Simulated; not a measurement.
Results of a calculation; reference values are marked as such.
Ra+, configuration [Rn] 5f0.5 7s0.5 (fractional occupations, a model configuration).

Code: a radial shooting solver on a logarithmic mesh with Libxc functionals. Model: Dirac Kohn-Sham, PBE, spin-unpolarised, spherical densities, finite nucleus; open shells fill j = l - 1/2 first; Fermi nuclear charge, rms radius 5.7211 fm.

Energy parts (eV):
| part | energy |
|---|---|
| total | -681330.21 |
| kinetic | 815235.58 |
| electron-nucleus | -1741273.41 |
| Hartree | 256719.43 |
| exchange-correlation | -12011.81 |

Orbitals (lengths in bohr, moments of r in powers of bohr):
orbital,occ.,eigenvalue (eV),<1/r>
1s1/2,2,-103905.2,113.4
2s1/2,2,-19081.48,28.42
2p1/2,2,-18386.63,28.39
2p3/2,4,-15311.67,21.65
3s1/2,2,-4736.082,10.38
3p1/2,2,-4417.528,10.30
3p3/2,4,-3717.603,8.523
3d3/2,4,-3199.722,8.426
3d5/2,6,-3054.554,8.052
4s1/2,2,-1165.343,4.438
4p1/2,2,-1023.258,4.331
4p3/2,4,-845.0867,3.719
4d3/2,4,-615.0393,3.533
4d5/2,6,-581.9361,3.402
4f5/2,6,-280.8406,3.112
4f7/2,8,-272.6104,3.062
5s1/2,2,-246.0280,1.926
5p1/2,2,-193.1261,1.812
5p3/2,4,-154.0678,1.589
5d3/2,4,-77.1240,1.351
5d5/2,6,-71.5817,1.303
5f5/2,0.5,-2.1930,0.3960
5f7/2,0,-2.0690,0.3455
6s1/2,2,-39.8765,0.7821
6p1/2,2,-25.9537,0.6783
6p3/2,4,-20.3594,0.5897
7s1/2,0.5,-7.6140,0.2886

The highest occupied level is 5f5/2 at -2.193 eV. The density falls to 0.001 e/bohr^3 at r = 4.54 bohr.

Timing: the run behind this took 0.37 s of wall time on one thread (processor not recorded).
